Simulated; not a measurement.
All-electron atom: Mn2+ in [Ar] 3d5. All-electron calculation, scalar-relativistic Kohn-Sham, r2SCAN, spin-polarised, spherical densities, finite nucleus; open shells are filled with parallel spins first; meta-GGA in the generalised Kohn-Sham scheme; Fermi nuclear charge, rms radius 3.7057 fm. Program: a radial shooting solver on a logarithmic mesh with Libxc functionals.

Local quantities along the radius. ELF = 1/(1 + alpha^2) is the electron localisation function; alpha = (tau - tau_W)/tau_unif compares the Pauli kinetic energy density with that of the uniform gas (summed over spins). tau is taken from the large components.

```
   r/bohr * ELF (the largest magnitude, 1, reaches the edge; | marks zero)
 0.002988 |                                                      *
 0.003891 |                                                      *
 0.005067 |                                                      *
 0.006598 |                                                      *
 0.008591 |                                                      *
  0.01119 |                                                      *
  0.01457 |                                                      *
  0.01897 |                                                      *
   0.0247 |                                                      *
  0.03216 |                                                     *
  0.04188 |                                                    *
  0.05453 |                                            *
    0.071 |                          *
  0.09246 |              *
   0.1204 |                   *
   0.1568 |                                   *
   0.2041 |                                            *
   0.2658 |                                           *
   0.3461 |                      *
   0.4507 |        *
   0.5868 |                          *
   0.7641 |                                          *
    0.995 |                                          *
    1.296 |                                 *
    1.687 |                *
    2.197 |     *
     2.86 |*
    3.725 *
     4.85 *
```

On this mesh the ELF has minima near r = 0.092, 0.45 bohr, which separate the shells, and maxima near 0.23 (0.83), 0.87 (0.80).

The calculation behind this took 0.13 s on one thread of Arm Neoverse V2. The host was shared with other jobs, which can slow a run.
